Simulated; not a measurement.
Results of a calculation; reference values are marked as such.
All-electron atom: Pm2+ in [Kr] 4d10 4f5 5s1.5 5p6 6s0.5 (fractional occupations, a model configuration). Level of theory: scalar-relativistic Kohn-Sham, r2SCAN, spin-polarised, spherical densities, finite nucleus; open shells are filled with parallel spins first (spin-orbit coupling, left out, can overturn this in heavy ions); meta-GGA in the generalised Kohn-Sham scheme; Fermi nuclear charge, rms radius 4.962 fm (a radial shooting solver on a logarithmic mesh with Libxc functionals).

Radial electron density D(r) = 4 pi r^2 rho(r):

```
   r/bohr * D(r) (the largest magnitude, 106, reaches the edge; | marks zero)
  0.00372 |            *
  0.00433 |               *
 0.005041 |                  *
 0.005869 |                      *
 0.006832 |                          *
 0.007954 |                              *
 0.009186 |                                 *
  0.01069 |                                     *
  0.01245 |                                       *
  0.01449 |                                         *
  0.01687 |                                         *
  0.01964 |                                        *
  0.02287 |                                      *
  0.02662 |                                     *
  0.03099 |                                    *
  0.03608 |                                     *
    0.042 |                                        *
  0.04851 |                                             *
  0.05647 |                                                  *
  0.06574 |                                                      *
  0.07653 |                                                      *
  0.08909 |                                                  *
   0.1037 |                                             *
   0.1207 |                                         *
   0.1406 |                                        *
   0.1636 |                                            *
   0.1905 |                                               *
     0.22 |                                              *
   0.2561 |                                       *
   0.2982 |                             *
   0.3471 |                    *
   0.4041 |                  *
   0.4704 |                    *
   0.5477 |                     *
   0.6376 |                    *
   0.7422 |               *
   0.8641 |          *
    1.006 |       *
    1.162 |     *
    1.352 |    *
    1.574 |   *
    1.833 |  *
    2.134 | *
    2.484 |*
    2.892 *
    3.367 *
    3.919 *
    4.563 *
    5.269 *
    6.134 *
    7.141 *
    8.314 *
```

D(r) has 4 maxima, at r = 0.0161, 0.0718, 0.200, 0.557 bohr, and minima at 0.0310, 0.132, 0.401 bohr, inside which lie 1.95, 11.15, 29.16 electrons.

Cost: the calculation behind this needed 0.23 s of wall time on one thread (processor not recorded).
